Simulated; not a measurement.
Abridged output of a molecular run:

```
Functional definition: HF
  name "HF"
  cite "Fock, Z. Phys. 61, 126 (1930) doi:10.1007/BF01340294"
  parent pbe
  exchange = exact_x
  correlation = 0
1578 factors; integrals over basis functions are off by at most 9.1e-4 eV
mean field evaluation 1: about -30833.2753 eV, gradient 3.8e1 eV
mean field evaluation 2: about -30833.6074 eV, gradient 3.9e1 eV
mean field evaluation 4: about -30837.5732 eV, gradient 4.3e0 eV
mean field evaluation 8: about -30837.6605 eV, gradient 3.2e-1 eV
mean field evaluation 16: about -30837.6610 eV, gradient 2.5e-6 eV
mean field -30837.66096792 eV, -1133.2631380538 hartree, gradient 2.5e-6 eV, S^2 0.000000; 0 other end points of the search recorded, 0 dependent functions left out
17 core orbitals not correlated: weight in the atoms' cores, before any rotation towards them, 1.000 or more for the frozen orbitals, at most 0.000 for the correlated occupied ones
reference -30837.66096792 eV, -1133.2631380538 hartree; 15, 15 occupied and 240, 240 virtual orbitals, 1578 factors
second order -21.96506238 eV of doubles, -0.00000000 eV of singles
cycle   1  -22.82636516 eV  change   -8.6e-1 eV  update   1.1e-1
cycle   2  -23.42638382 eV  change   -6.0e-1 eV  update   3.2e-2
cycle   3  -23.53876063 eV  change   -1.1e-1 eV  update   1.6e-2
cycle   4  -23.52692676 eV  change    1.2e-2 eV  update   4.2e-3
cycle   5  -23.52616933 eV  change    7.6e-4 eV  update   2.1e-3
cycle   6  -23.52644175 eV  change   -2.7e-4 eV  update   6.8e-4
cycle   7  -23.52614444 eV  change    3.0e-4 eV  update   3.1e-4
cycle   8  -23.52618777 eV  change   -4.3e-5 eV  update   1.2e-4
cycle   9  -23.52622693 eV  change   -3.9e-5 eV  update   4.4e-5
cycle  10  -23.52620824 eV  change    1.9e-5 eV  update   1.7e-5
perturbative correction -1.02352862 eV, -0.0376139830 hartree
Total energy: -30862.21070478 eV, -1134.1653242431 hartree
```

Its atoms:

```xyz
11

Si    0.668   -1.833   -0.659
Si    0.199    0.411   -0.287
Cl    1.146    1.591   -1.686
C    -1.236    1.173    0.556
N     0.038    0.970    1.315
H    -0.126   -2.648    0.294
H     0.301   -2.183   -2.056
H     2.119   -2.076   -0.453
H    -1.473    2.194    0.255
H    -2.092    0.633    0.954
H     0.455    1.769    1.768
```

(1) Which basis set was used?
A. def2-TZVPP
B. def2-SVP
C. def2-TZVPPD
D. def2-QZVPP

(2) Write the keys of the input that set method, charge and spin (a neutral closed shell needs none for the last two).

Results:

(1) A. It gives 272 functions.

(2) 
```yaml
correlation: {method: ccsd_t}
```

Wall-clock time of a run on this molecule (11 atoms): CCSD(T)/def2-TZVPP single point, 97 s. It ran on 4 threads of Intel Xeon Platinum 8488C. The host was shared, so the time is rough. The program was a development build.
